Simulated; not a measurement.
The same ligand exchange along the group B, Al, Ga, In.

Gas-phase electronic energies from the program, PBE0-D4/def2-TZVP geometries. CCSD(T)/CBS adds triple-zeta CCSD(T) − MP2 to the extrapolated MP2 energy (def2 sets, frozen cores). This one scheme is used for every species. Functionals use def2-TZVPP. Elements past krypton have def2 core potentials. For Ga, In, Se outer-core shells are correlated without core-valence functions, which leaves a few kJ/mol of doubt a bond. Scalar relativity is left out up to krypton. One conformer a species, not always the lowest.

```json
{"reaction": "`CB(Cl)Cl` + H₂Se → `ClB(Cl)[SeH]` + CH₄", "revPBE-D4 (kJ/mol)": "-61", "ωB97X-V (kJ/mol)": "-51", "HF/CBS(def2) (kJ/mol)": "-41", "CCSD(T)/CBS(def2) (kJ/mol)": "-57"}
{"reaction": "`[CH3][Al]([Cl])[Cl]` + H₂Se → `[Cl][Al]([Cl])[SeH]` + CH₄", "revPBE-D4 (kJ/mol)": "-114", "ωB97X-V (kJ/mol)": "-112", "HF/CBS(def2) (kJ/mol)": "-118", "CCSD(T)/CBS(def2) (kJ/mol)": "-118"}
{"reaction": "`[CH3][Ga]([Cl])[Cl]` + H₂Se → `[Cl][Ga]([Cl])[SeH]` + CH₄", "revPBE-D4 (kJ/mol)": "-105", "ωB97X-V (kJ/mol)": "-102", "HF/CBS(def2) (kJ/mol)": "-110", "CCSD(T)/CBS(def2) (kJ/mol)": "-103"}
{"reaction": "`[CH3][In]([Cl])[Cl]` + H₂Se → `[Cl][In]([Cl])[SeH]` + CH₄", "revPBE-D4 (kJ/mol)": "-117", "ωB97X-V (kJ/mol)": "-116", "HF/CBS(def2) (kJ/mol)": "-128", "CCSD(T)/CBS(def2) (kJ/mol)": "-119"}
```

Largest T1 diagnostic: 0.012, for `[CH3][In]([Cl])[Cl]`.

Wall-clock times of runs on species here (3 to 7 atoms): revPBE-D4/def2-TZVPP single point (10 runs), 0.25 to 2.5 s each; PBE0-D4/def2-TZVP vibrational analysis (10 runs), 1.7 s to 2 min each. They ran on 2 to 4 threads of various AMD EPYC and Arm Neoverse processors (where recorded). Some hosts were shared, so the times are rough. The program was a development build.
